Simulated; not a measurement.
The gradient vanishes at this geometry of disilylmethane (point group Cs).

```xyz
11

Si     1.1515     0.9909    -0.4926
C     -0.0608    -0.4476    -0.6403
Si    -1.1173    -0.7189     0.8870
H      2.5485     0.5183    -0.6469
H      0.8801     2.0146    -1.5305
H      1.0358     1.6457     0.8347
H      0.4952    -1.3652    -0.8503
H     -0.7183    -0.2760    -1.4966
H     -0.2519    -0.9992     2.0583
H     -2.0473    -1.8608     0.7031
H     -1.9154     0.4979     1.1737
```
Charge 0, spin multiplicity 1.

Question: Is this stationary point a minimum or a saddle point for B3LYP (VWN5)-D3(BJ)/def2-TZVP, restricted as run? Give the evidence from the Hessian.

Answer: First-order saddle, 116i cm⁻¹. Vibrational wavenumbers (cm⁻¹): 116i, 155, 171, 472, 552, 592, 598, 762, 776, 810, 933, 954 (the lowest ones). The lowest imaginary mode moves mainly H5, H4, H6. Stepping along it and relaxing lowers the energy by 1.08 kcal/mol: the bonds are kept (that point against this one: another conformation, H–Si–C–Si torsions 60/180° against 0/60/120/180°), and the point group is then C2v (minimum). The finite-difference Hessian keeps the D3 coordination weights fixed.
